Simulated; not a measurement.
The numbers below are computed, except where a source is named.
Neutral darmstadtium inside a hard spherical wall (all orbitals vanish at R), configuration held at [Rn] 5f14 6d9 7s1 and not refilled when levels cross. Code: a radial shooting solver on a logarithmic mesh with Libxc functionals. Model: scalar-relativistic Kohn-Sham, PBEsol, spin-polarised, spherical densities, finite nucleus; open shells are filled with parallel spins first (spin-orbit coupling, left out, can overturn this in heavy ions); Fermi nuclear charge, rms radius 6.05 fm (estimated from 0.836 A^(1/3) + 0.57 fm). Eigenvalues in eV for spin up, with the zero of energy where the potential of the charges vanishes at infinity; a dash marks a level that is unbound or too diffuse for the functional's potential to be trusted. A positive occupied level is held by the wall or, in an anion where self-interaction has pushed it up, behind a barrier. The pressure on the wall is -dE/dV.

| R (bohr) | E (hartree) | kinetic (hartree) | e(5f) | e(6p) | e(7s) | e(6d) | e(7p, empty) | e(7d, empty) | pressure (GPa) |
|---|---|---|---|---|---|---|---|---|---|
| free | -44664.3843 | 58182.508 | -55.687 | -52.931 | -8.458 | -6.127 | - | - | 0 |
| 20 | -44664.3843 | 58182.508 | -55.687 | -52.931 | -8.458 | -6.127 | - | - | < 0.0001 |
| 15 | -44664.3843 | 58182.508 | -55.687 | -52.931 | -8.458 | -6.127 | -1.002 | 1.478 | < 0.0001 |
| 12 | -44664.3843 | 58182.508 | -55.686 | -52.931 | -8.458 | -6.127 | -0.971 | 2.151 | 0.000102 |
| 8 | -44664.3832 | 58182.520 | -55.608 | -52.855 | -8.399 | -6.060 | -0.525 | 5.022 | 0.0605 |
| 6 | -44664.3639 | 58182.670 | -54.947 | -52.221 | -7.869 | -5.504 | 1.096 | 10.363 | 1.92 |
| 5 | -44664.2949 | 58183.110 | -53.478 | -50.842 | -6.576 | -4.278 | 3.926 | 17.149 | 12.6 |
| 3.5 | -44663.4152 | 58187.442 | -44.434 | -42.780 | 3.568 | 3.683 | 21.869 | 49.265 | 315 |
| 2 | -44644.3793 | 58266.387 | 12.786 | 10.015 | 122.91 | 72.926 | 189.64 | 266.15 | 29500 |

Timing: 9 timed runs behind this needed 0.56 to 0.65 s of wall time each (median 0.6 s), on one thread (processor not recorded).
